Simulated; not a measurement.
The gradient vanishes at this geometry of CH5BO, reached from a start meant as CH5BO.

```xyz
8

C      1.0571     0.0844    -0.0431
B     -0.2437     0.9322    -0.2395
O     -1.3899    -0.0158     0.0331
H      1.6520     0.0914    -0.9718
H      1.6986     0.5492     0.7238
H      0.8754    -0.9784     0.2483
H     -2.2855     0.3583    -0.0487
H     -1.3642    -1.0213     0.2978
```
Charge 0, spin multiplicity 1.

Question: Minimum or saddle, according to PBE/def2-TZVP, restricted?

Answer: Minimum. Vibrational wavenumbers (cm⁻¹): 66, 223, 326, 533, 586, 741, 759, 831, 1004, 1268, 1363, 1385 (the lowest ones). Another start of this set ends 435.3 kJ/mol lower at this level (the intended structure, SMILES CBO; Cs).
